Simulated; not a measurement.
Po XIX, configuration [Kr] 4d10 4f14 5s2 5p4 (the NIST ground configuration).

Calculated with a radial shooting solver on a logarithmic mesh with Libxc functionals: Dirac Kohn-Sham, PBE, spin-unpolarised, spherical densities, point nucleus; open shells are shared between the two j in proportion to 2j + 1.

Energy parts (hartree):
| part | energy |
|---|---|
| total | -22133.6502 |
| kinetic | 26035.4488 |
| electron-nucleus | -55268.9824 |
| Hartree | 7492.1357 |
| exchange-correlation | -392.2523 |

Orbitals (lengths in bohr, moments of r in powers of bohr; <r^-3> diverges for s and p1/2; r(max) is where P^2 peaks; r(90%) holds 90 % of the orbital's charge):
orbital,occ.,eigenvalue (hartree),<r^-3>,<r>,r(max),r(90%),small-component weight
1s1/2,2,-3436.773,-,0.01553,0.009468,0.0285,1.03e-01
2s1/2,2,-631.7744,-,0.06463,0.05545,0.102,2.40e-02
2p1/2,2,-607.7761,-,0.05290,0.04040,0.0887,2.41e-02
2p3/2,4,-517.4557,25480,0.06207,0.04835,0.101,2.10e-02
3s1/2,2,-164.1924,-,0.1680,0.1560,0.247,8.11e-03
3p1/2,2,-153.3667,-,0.1586,0.1452,0.239,8.05e-03
3p3/2,4,-133.0457,6087,0.1752,0.1612,0.262,7.16e-03
3d3/2,4,-115.4356,1072,0.1519,0.1248,0.236,7.05e-03
3d5/2,6,-111.1407,865.7,0.1570,0.1292,0.243,6.82e-03
4s1/2,2,-48.99876,-,0.3687,0.3494,0.528,2.84e-03
4p1/2,2,-44.26405,-,0.3690,0.3465,0.535,2.74e-03
4p3/2,4,-39.18233,1533,0.4031,0.3784,0.583,2.40e-03
4d3/2,4,-31.50394,248.1,0.4044,0.3683,0.600,2.21e-03
4d5/2,6,-30.54797,195.8,0.4149,0.3778,0.615,2.12e-03
4f5/2,6,-20.53549,45.26,0.4148,0.3296,0.649,1.79e-03
4f7/2,8,-20.30585,42.86,0.4201,0.3338,0.656,1.75e-03
5s1/2,2,-19.43623,-,0.7588,0.7306,1.06,9.33e-04
5p1/2,1.33333,-17.62072,-,0.7872,0.7540,1.11,8.69e-04
5p3/2,2.66667,-16.33452,397.1,0.8449,0.8138,1.19,7.85e-04

The highest occupied level is 5p3/2 at -444.48 eV. Summed over all electrons, <r^2> = 11.09 bohr^2, which gives a Langevin (diamagnetic) susceptibility term of -8.78 x 10^-6 cm^3/mol. The density falls to 0.001 e/bohr^3 at r = 1.80 bohr.

Cost: the run behind this took 0.22 s on one thread (processor not recorded).
